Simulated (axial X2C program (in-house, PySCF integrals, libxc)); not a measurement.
## Spin–orbit effects down a group: homonuclear dimers, MP2

Calculated with an in-house relativistic program for diatomic molecules, spin-free (one-electron X2C) or two-component (2c: spin–orbit coupling with atomic mean-field Coulomb and Gaunt terms, which also bring small scalar terms), in Dyall basis sets with cores contracted in-house; open shells are unrestricted.

Basis sets: At dyall-cv3z, Br dyall-cv3z, F dyall-av3z, I dyall-cv3z. Frozen shells (counts by l): F₂ F 1s, 14 electrons correlated; Br₂ Br 3s2p1d, 14 electrons correlated; I₂ I 4s3p2d, 14 electrons correlated; At₂ At 5s4p2d1f, 34 electrons correlated. Where the outer core of a metal is frozen, bonds come out longer and ionisation energies lower. Frozen cores can differ along the series, which adds to the trend.

| molecule | spin-free state | Re (Å) | ωe (cm⁻¹) | De (eV) | 2c state | Re 2c (Å) | ωe 2c (cm⁻¹) | De 2c (eV) |
| --- | --- | --- | --- | --- | --- | --- | --- | --- |
| F₂ | M_S = 0, Λ = 0 | 1.402 | 997.0 | 1.80 | Ω = 0 | 1.402 | 997.0 | 1.78 |
| Br₂ | M_S = 0, Λ = 0 | 2.279 | 338.2 | 2.14 | Ω = 0 | 2.283 | 335.7 | 1.87 |
| I₂ | M_S = 0, Λ = 0 | 2.665 | 228.9 | 1.92 | Ω = 0 | 2.679 | 220.8 | 1.41 |
| At₂ | M_S = 0, Λ = 0 | 2.815 | 168.5 | 1.88 | Ω = 0 | 2.931 | 131.4 | 0.73 |

Each entry is the lowest single determinant of a limited PBE0 search at one distance. De goes to single-determinant-based atoms at the same level (for ions the charge split of lowest energy) and is withheld (n/a) where an atom does not fit its ground term or J level. Main or longest-lived isotopes.

Run times: 8 timed runs behind this (inputs of 2 atoms) took 1.8 to 19 s of wall time each (median 6.7 s), on 1 to 2 threads of AMD EPYC 9R45 (Zen 5) or Arm Neoverse V1 (where recorded). Some hosts were shared with other jobs.
